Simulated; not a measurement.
All-electron atom: Es87+ in [Ne] 3s2.

Calculated with a radial shooting solver on a logarithmic mesh with Libxc functionals: scalar-relativistic Kohn-Sham, PBE, spin-unpolarised, spherical densities, point nucleus.

Energy parts (eV):
| part | energy |
|---|---|
| total | -615354.33 |
| kinetic | 806919.60 |
| electron-nucleus | -1454058.37 |
| Hartree | 37697.34 |
| exchange-correlation | -5912.90 |

Orbitals (lengths in bohr, moments of r in powers of bohr; <r^-3> diverges for s and p1/2):
orbital  occ.  eigenvalue (eV)      <r^2>  <r^-3>
1s          2        -148557.9  0.0002099       -
2s          2        -35562.16   0.003041       -
2p          6        -30367.06   0.002818   67350
3s          2        -14460.07    0.01739       -

The highest occupied level is 3s at -14460.1 eV. Summed over all electrons, <r^2> = 0.05818 bohr^2, which gives a Langevin (diamagnetic) susceptibility term of -0.0461 x 10^-6 cm^3/mol. For comparison, the ionisation energy in NIST's Atomic Spectra Database is 14460 eV (theoretical). In exact Kohn-Sham theory the highest level is minus the ionisation energy, but local and semilocal functionals leave it too shallow, through self-interaction and a potential that decays too fast; potentials with the right tail come closer. The density falls to 0.001 e/bohr^3 at r = 0.38 bohr.

Beside tabulated values, note that scalar-relativistic runs lack spin-orbit coupling.

Timing: the run behind this took 0.05 s of wall time on one thread (processor not recorded).
